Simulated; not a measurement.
`C[SiH](F)Br` + `C=C(O)B[SiH3]` → `C[SiH](F)B[SiH3]` + `C=C(O)Br`  (formal exchange of groups at the Si–Br bond)

Isolated molecules relaxed with PBE0-D4/def2-TZVP; ΔE leaves out vibrations. CBS: MP2 limit from def2 TZ/QZ plus the TZ coupled-cluster correction, frozen cores. Functionals use def2-TZVPP. B3LYP here is the variant with VWN-RPA as its local correlation; programs differ in this. For Br outer-core shells are correlated without core-valence functions, which leaves a few kJ/mol of doubt a bond. Scalar relativity is left out up to krypton. One conformer a species, not always the lowest.

```tsv
level	ΔE (kJ/mol)
B3LYP-D4	210.1
ωB97X-V	205.8
B2PLYP	213.0
r2SCAN	211.6
B3LYP	209.5
HF/def2-TZVPP	218.0
HF/def2-QZVPP	218.9
MP2/CBS(def2)	221.7
```

Problem. What does CCSD(T)/CBS give? (Estimate.)

Solution. The calculation gave: +215.0 kJ/mol. The listed levels differ from it by -4.9, -9.2, -2.0, -3.4, -5.5, 3.0, 3.9, 6.7 kJ/mol.

Largest T1 diagnostic among the species: 0.014.

From PBE to PBE0 (25 % exact exchange), in def2-TZVPP and without D4, ΔE moves by +5.4 kJ/mol.

CCSD(T)/CBS has its own doubt, a few kJ/mol and more with outer-core shells, so smaller differences from it don't rank the levels.

Wall-clock times of runs on species here (7 to 13 atoms): PBE0-D4/def2-TZVPP single point (4 runs), 2.5 to 2.8 s each; PBE0-D4/def2-TZVP vibrational analysis (3 runs), 89 s to 1.9 min each. They ran on 2 to 4 threads of various Arm Neoverse and Intel Xeon processors (where recorded). Some hosts were shared, and the program was a development build.
